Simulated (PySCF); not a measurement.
Job file and geometry (Å, from GFN2-xTB) of an NMR shielding run on SMILES B/C(C#C)=C(/Br)C(C)C, C7H10BBr, GIAO PBE0/pcSseg-1 NMR shielding, non-relativistic, gas phase (PySCF 2.14.0, density-fitted response routines); density fitting, a coarse starting grid and PySCF grid level 2 are the driver's defaults:

```
$ OMP_NUM_THREADS=1 python probes_run.py task.json out

{"job": {"kind": "nmr", "xc": "PBE0", "basis": "pcSseg-1"}, "charge": 0, "multiplicity": 1}
B      2.304930    -0.248130    -0.754281
C      1.176333     0.774546    -0.487096
C      1.483908     2.125239    -0.796555
C      1.746057     3.265405    -1.067762
C     -0.051310     0.489000     0.008653
Br    -1.292204     1.922357     0.281507
C     -0.602607    -0.859993     0.344796
C     -1.040189    -0.935913     1.809389
C     -1.770610    -1.201936    -0.585432
H      2.223109    -1.364475    -0.421202
H      3.272460     0.125261    -1.292558
H      1.975350     4.261443    -1.303068
H      0.191279    -1.592445     0.182778
H     -1.390241    -1.940416     2.035210
H     -1.850138    -0.238153     2.009845
H     -0.207279    -0.702249     2.469697
H     -1.456147    -1.159167    -1.626591
H     -2.128822    -2.206184    -0.372515
H     -2.593681    -0.504940    -0.442278
```

Q: What does the program print?

A: 
```
coarse grid: 73496 points
cycle   1  E = -2870.6037281740  dE = -1.411e-01  |g| = 8.460e-01  |ddm| = 4.234e+00
cycle   2  E = -2870.5226135594  dE =  8.111e-02  |g| = 8.410e-01  |ddm| = 1.302e+00
cycle   3  E = -2870.6414109761  dE = -1.188e-01  |g| = 3.833e-01  |ddm| = 1.111e+00
cycle   4  E = -2870.6791898321  dE = -3.778e-02  |g| = 1.073e-01  |ddm| = 4.681e-01
cycle   5  E = -2870.6816460212  dE = -2.456e-03  |g| = 3.688e-02  |ddm| = 1.364e-01
cycle   6  E = -2870.6819371127  dE = -2.911e-04  |g| = 1.583e-02  |ddm| = 4.259e-02
cycle   7  E = -2870.6820003214  dE = -6.321e-05  |g| = 2.254e-03  |ddm| = 1.532e-02
cycle   8  E = -2870.6820016577  dE = -1.336e-06  |g| = 8.715e-04  |ddm| = 3.974e-03
final grid: 156464 points
cycle   9  E = -2870.6820156613  dE =  4.936e-08  |g| = 1.082e-03  |ddm| = 3.726e-03
cycle  10  E = -2870.6820154562  dE =  2.051e-07  |g| = 1.422e-03  |ddm| = 3.015e-03
cycle  11  E = -2870.6820159473  dE = -4.911e-07  |g| = 1.251e-04  |ddm| = 1.705e-03
cycle  12  E = -2870.6820159513  dE = -3.972e-09  |g| = 2.941e-05  |ddm| = 1.415e-04
cycle  13  E = -2870.6820159515  dE = -2.146e-10  |g| = 5.667e-06  |ddm| = 3.668e-05
converged SCF energy = -2870.6820159515

GIAO shielding tensors (ppm)
atom      isotropic    diamagn.    paramagn.     s11        s22        s33       span
  0 B       33.939     191.557    -157.618    -22.670     -2.539    127.027    149.696
  1 C       51.061     250.302    -199.241    -48.814     50.980    151.018    199.832
  2 C       95.293     251.942    -156.648    -15.303      6.980    294.203    309.506
  3 C       94.511     259.003    -164.493     44.702     47.074    191.756    147.054
  4 C      -22.294     257.142    -279.437   -122.821    -17.339     73.277    196.098
  5 Br    1915.553    3122.889   -1207.336   1320.478   1945.553   2480.627   1160.149
  6 C      145.418     242.705     -97.287    125.086    149.325    161.844     36.758
  7 C      161.578     246.409     -84.831    148.005    151.570    185.160     37.155
  8 C      160.460     246.677     -86.217    146.544    149.072    185.765     39.221
  9 H       24.658      30.657      -5.998     18.442     26.005     29.528     11.087
 10 H       24.890      28.231      -3.341     20.312     26.136     28.221      7.909
 11 H       28.619      34.487      -5.868     24.489     25.330     36.039     11.550
 12 H       27.766      32.801      -5.035     23.520     25.942     33.836     10.316
 13 H       30.584      29.132       1.452     26.273     27.585     37.894     11.621
 14 H       29.932      30.200      -0.267     24.813     32.109     32.875      8.062
 15 H       30.542      29.513       1.029     26.533     27.912     37.180     10.647
 16 H       30.665      29.679       0.986     26.579     28.196     37.220     10.641
 17 H       30.509      29.264       1.245     26.282     27.500     37.744     11.461
 18 H       29.950      30.238      -0.287     24.984     31.985     32.883      7.899
```

Relativistic effects, spin–orbit coupling among them, are left out; they matter for Br and for the light atoms bonded to it.

Size and cost of the density-fitted run: 227 basis functions, 110 s wall time on 1 thread of an Arm Neoverse N1, shared host; peak memory 1 GiB.
